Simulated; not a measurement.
Values are calculated unless marked as measured or tabulated.
All-electron atom: Pm in [Xe] 4f5 6s2 (the NIST ground configuration). Code: a radial shooting solver on a logarithmic mesh with Libxc functionals. Model: scalar-relativistic Kohn-Sham, exchange-only LDA, spin-polarised, spherical densities, finite nucleus; open shells are filled with parallel spins first (spin-orbit coupling, left out, can overturn this in heavy ions); Fermi nuclear charge, rms radius 4.962 fm.

X-ray form factor f0, the Fourier transform of the density (f0(0) = 61):

sin(theta)/lambda (1/angstrom)  f0 (electrons)
0.05                                    59.537
0.1                                     56.421
0.15                                    53.027
0.2                                     49.617
0.25                                    46.269
0.3                                     43.108
0.4                                     37.640
0.5                                     33.226
0.6                                     29.556
0.8                                     23.802
1                                       19.855
1.25                                    16.720
1.5                                     14.504
2                                       10.728

Time and hardware: the run behind this took 0.32 s on one thread of Arm Neoverse N1. The host was shared with other jobs, which can slow a run.
